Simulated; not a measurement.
`C#CC[SiH3]` + NH₃ → `N[SiH3]` + `C#CC` at 400 K and 1 bar (ligand exchange at the Si–C bond).

Program: an electronic-structure code. Geometries: PBE0-D4/def2-TZVP. ΔE: electronic, gas phase. CBS: MP2 limit from def2 TZ/QZ plus the TZ coupled-cluster correction, frozen cores. This one scheme is used for every species.

```tsv
species	CCSD(T)/CBS energy (Eh)	H − E (kJ/mol)	S (J/(mol·K))
`C#CC[SiH3]`	-406.77430	215.2	341.9
NH₃	-56.50880	104.2	203.1
`N[SiH3]`	-346.80422	153.0	285.3
`C#CC`	-116.49627	165.8	265.8
```

H − E and S are ideal-gas, rigid-rotor, harmonic terms from PBE0-D4/def2-TZVP. 1 Eh = 2625.50 kJ/mol, R = 8.31446 J/(mol·K).

Q: By hand: ΔE, ΔH, ΔS and ΔG.

A: ΔE = (-346.80422) + (-116.49627) − (-406.77430) − (-56.50880) = -0.01739 Eh = -45.7 kJ/mol. Δ(H − E) = 153.0 + 165.8 − 215.2 − 104.2 = -0.6, so ΔH = -46.3 kJ/mol. ΔS = 285.3 + 265.8 − 341.9 − 203.1 = 6.1 J/(mol·K). ΔG = -46.3 − 400 × (6.1)/1000 = -48.7 kJ/mol.

Q: By hand: the equilibrium constant, and the temperature at which ΔG would vanish if ΔH and ΔS stayed fixed.

A: log₁₀ K = −ΔG/(RT ln 10) = 6.4. ΔH and −TΔS have one sign here, so there is no such temperature.

The number of gas molecules stays the same, so ΔS is small and ΔH decides. A doubt of 5 kJ/mol in ΔE shifts log₁₀ K by 0.7 here. These are equilibria of isolated gas molecules and say nothing of rates. Largest T1 diagnostic: 0.012 (customary marks: 0.02 for closed shells, 0.045 for open ones).

Wall-clock times of runs on species here (4 to 10 atoms): PBE0-D4/def2-TZVP relaxation (4 runs), 2.4 to 17 s each; PBE0-D4/def2-TZVP vibrational analysis (4 runs), 7.5 s to 1.9 min each. They ran on 2 to 4 threads of various AMD EPYC and Arm Neoverse processors. The hosts were shared, and the program was a development build.
